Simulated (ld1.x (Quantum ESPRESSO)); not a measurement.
**Reading a pseudo-wave (astatine (At))**

Columns: radius, all-electron u(r) and pseudo u(r) of the 6s shell (level -20.31 eV) of astatine in the configuration [Xe] 4f14 5d10 6s1 6p6; PBE, scalar-relativistic, TM scheme, ld1.x (Quantum ESPRESSO) 7.5.

```tsv
r (bohr)	all-electron	pseudo
0.113	0.2044	-0.0387
0.225	-0.1877	-0.0768
0.338	-0.2269	-0.1145
0.450	0.1347	-0.1513
0.563	0.4016	-0.1887
0.675	0.4348	-0.2283
0.788	0.2910	-0.2747
0.900	0.0635	-0.3319
1.013	-0.1817	-0.4062
1.125	-0.3995	-0.4982
1.238	-0.5756	-0.6043
1.350	-0.7028	-0.7068
1.463	-0.7870	-0.7871
1.575	-0.8330	-0.8330
1.688	-0.8491	-0.8491
1.800	-0.8421	-0.8421
1.913	-0.8180	-0.8180
2.025	-0.7821	-0.7821
2.138	-0.7379	-0.7379
2.250	-0.6894	-0.6894
2.363	-0.6382	-0.6382
2.475	-0.5870	-0.5870
2.588	-0.5363	-0.5363
2.700	-0.4878	-0.4878
2.813	-0.4414	-0.4414
2.925	-0.3983	-0.3983
```

(1) How many radial nodes do the two functions have?

(2) At about which radius was the pseudo-wave matched?

(3) Where does each function peak?

(4) Is the pseudo-wave norm-conserving?

## Answers

(1) The all-electron 6s function has n − l − 1 = 5 (the table is too coarse to show those close to the nucleus); the pseudo-wave has 0, since the states of the same l below it are removed with the core.

(2) 1.55 bohr, where the columns begin to agree (steps of 0.11 bohr).

(3) Outermost all-electron maximum near 1.69 bohr, pseudo maximum near 1.69 bohr (to the table’s step).

(4) Yes: the TM scheme keeps the norm inside the radius equal to the all-electron one, which fixes the energy derivative of the logarithmic derivative at the level.

The calculation behind this needed 1.7 s on one thread (processor not recorded).
